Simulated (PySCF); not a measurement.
Electron correlation in Se⁻ (selenium, charge -1)

[Ar] 3d10 4s2 4p5, 2P determinant. All numbers are calculated (PySCF 2.14, the non-relativistic Hamiltonian (point nucleus), in def2-TZVPPD). Frozen: [Ne]; 25 electrons correlated.

```csv
level,correlation energy (mhartree)
CCSD,-318.08
(T),-10.65
CCSD(T),-328.73
```

Diagnostics: T1 = 0.0065, D1 = 0.0268, largest double amplitude 0.036.

Cost of the coupled-cluster step: about 30 core-seconds, for 25 correlated electrons.

This basis was not built for core-valence correlation, so the inner-shell part is incomplete.
